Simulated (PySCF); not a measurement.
**Basis-set dependence of population analyses: `N#[C][Ge@H]1[CH2][GeH2][O]1`**

Compound: C2H5Ge2NO.
Structure used (PBE0-D3(BJ)/def2-SVP), in Å, numbered top down from 1:
```xyz
11
C2H5Ge2NO angstrom
N      3.5221   -0.2877    0.2048
C      2.4202   -0.5037   -0.0846
Ge     0.5678   -0.8612   -0.5020
C     -0.6307   -0.3016    0.9486
Ge    -1.2238    1.1268   -0.2904
O     -0.0814    0.4505   -1.5404
H      0.4880   -2.2506   -1.1403
H     -1.4016   -1.0357    1.2221
H     -0.1108    0.0441    1.8529
H     -2.6771    1.0301   -0.7837
H     -0.8335    2.5618    0.0965
```

PBE0 throughout (PySCF), one geometry, spherical d and f functions. Geometry: PBE0-D3(BJ)/def2-SVP; no solvent, vibrations or thermal averaging. The calculation is non-relativistic, for germanium too. The first 7 of 11 kinds of atom are listed.

Mulliken charges (e):

```json
{"basis": "STO-3G", "functions": "61", "N1": "-0.205", "C2": "-0.120", "Ge3": "+0.658", "C4": "-0.408", "Ge5": "+0.524", "O6": "-0.402", "H7": "-0.063"}
{"basis": "pcSseg-0", "functions": "96", "N1": "-0.375", "C2": "-0.232", "Ge3": "+1.371", "C4": "-1.349", "Ge5": "+0.941", "O6": "-0.878", "H7": "-0.011"}
{"basis": "6-31G", "functions": "100", "N1": "-0.278", "C2": "-0.042", "Ge3": "+0.889", "C4": "-0.853", "Ge5": "+0.779", "O6": "-0.784", "H7": "-0.042"}
{"basis": "6-31G*", "functions": "130", "N1": "-0.258", "C2": "+0.142", "Ge3": "+0.371", "C4": "-0.573", "Ge5": "+0.352", "O6": "-0.614", "H7": "+0.064"}
{"basis": "cc-pVDZ", "functions": "135", "N1": "-0.106", "C2": "-0.197", "Ge3": "+0.698", "C4": "-0.406", "Ge5": "+0.518", "O6": "-0.580", "H7": "-0.026"}
{"basis": "def2-SVP", "functions": "145", "N1": "-0.048", "C2": "-0.245", "Ge3": "+0.727", "C4": "-0.465", "Ge5": "+0.594", "O6": "-0.623", "H7": "-0.042"}
{"basis": "aug-cc-pVDZ", "functions": "209", "N1": "-0.322", "C2": "-0.165", "Ge3": "+1.026", "C4": "+0.132", "Ge5": "+0.255", "O6": "-1.016", "H7": "+0.246"}
{"basis": "def2-TZVP", "functions": "250", "N1": "-0.025", "C2": "-0.221", "Ge3": "+0.530", "C4": "-0.550", "Ge5": "+0.417", "O6": "-0.543", "H7": "+0.038"}
{"basis": "cc-pVTZ", "functions": "276", "N1": "-0.070", "C2": "-0.221", "Ge3": "+0.657", "C4": "-0.408", "Ge5": "+0.539", "O6": "-0.513", "H7": "-0.066"}
```

IAO charges (e):

```json
{"basis": "STO-3G", "functions": "61", "N1": "-0.155", "C2": "-0.210", "Ge3": "+0.990", "C4": "-0.762", "Ge5": "+0.864", "O6": "-0.660", "H7": "-0.104"}
{"basis": "pcSseg-0", "functions": "96", "N1": "-0.177", "C2": "-0.150", "Ge3": "+0.950", "C4": "-0.799", "Ge5": "+0.782", "O6": "-0.783", "H7": "-0.058"}
{"basis": "6-31G", "functions": "100", "N1": "-0.174", "C2": "-0.150", "Ge3": "+0.943", "C4": "-0.783", "Ge5": "+0.794", "O6": "-0.800", "H7": "-0.056"}
{"basis": "6-31G*", "functions": "130", "N1": "-0.185", "C2": "-0.146", "Ge3": "+0.963", "C4": "-0.752", "Ge5": "+0.816", "O6": "-0.818", "H7": "-0.064"}
{"basis": "cc-pVDZ", "functions": "135", "N1": "-0.180", "C2": "-0.153", "Ge3": "+0.977", "C4": "-0.761", "Ge5": "+0.837", "O6": "-0.814", "H7": "-0.073"}
{"basis": "def2-SVP", "functions": "145", "N1": "-0.178", "C2": "-0.152", "Ge3": "+0.983", "C4": "-0.759", "Ge5": "+0.847", "O6": "-0.820", "H7": "-0.076"}
{"basis": "aug-cc-pVDZ", "functions": "209", "N1": "-0.195", "C2": "-0.142", "Ge3": "+0.986", "C4": "-0.769", "Ge5": "+0.845", "O6": "-0.833", "H7": "-0.070"}
{"basis": "def2-TZVP", "functions": "250", "N1": "-0.193", "C2": "-0.148", "Ge3": "+1.005", "C4": "-0.783", "Ge5": "+0.863", "O6": "-0.840", "H7": "-0.075"}
{"basis": "cc-pVTZ", "functions": "276", "N1": "-0.190", "C2": "-0.149", "Ge3": "+1.004", "C4": "-0.784", "Ge5": "+0.861", "O6": "-0.838", "H7": "-0.075"}
```

Problem. Which scheme is steadiest as the basis changes?

Solution. Largest range over the bases for any column: IAO 0.18 e, Mulliken 1.48 e. IAO charges move least and Mulliken charges most, counted in e. Without the minimal STO-3G basis the ranges are IAO 0.08, Mulliken 1.48 e.

Problem. How much do the charges still move between the two largest bases, def2-TZVP and cc-pVTZ?

Solution. At most, over all atoms: Mulliken 0.142 e, IAO 0.003 e.

Problem. What do the same runs give for the total energy, the frontier levels and the dipole moment?

Solution. 
```tsv
basis	energy (Eh)	HOMO (eV)	LUMO (eV)	μ (D)
STO-3G	-4312.0017	-4.20	3.16	4.10
pcSseg-0	-4357.2074	-8.48	-1.36	4.89
6-31G	-4361.6755	-8.32	-1.24	5.08
6-31G*	-4361.8690	-8.41	-1.15	4.71
cc-pVDZ	-4362.3923	-8.43	-1.14	4.53
def2-SVP	-4361.7672	-8.52	-1.18	4.57
aug-cc-pVDZ	-4362.4131	-8.60	-1.47	4.74
def2-TZVP	-4362.5363	-8.63	-1.34	4.69
cc-pVTZ	-4362.6042	-8.60	-1.35	4.63
```

The dipole is fixed by the density alone, so its range of 0.98 D shows that the density itself changes with the basis, not only its division among atoms.

Timing: 9 timed runs behind this (inputs of 11 atoms) took 6.3 to 51 s of wall time each (median 17 s), on one thread of Arm Neoverse V1. Among them: PBE0/STO-3G NMR shielding, 6.3 s; PBE0/6-31G NMR shielding, 13 s; PBE0/6-31G* NMR shielding, 16 s; PBE0/cc-pVDZ NMR shielding, 18 s; PBE0/aug-cc-pVDZ NMR shielding, 33 s; PBE0/cc-pVTZ NMR shielding, 51 s. Each time covers all that its run computed. The hosts were shared with other jobs, which can slow a run.
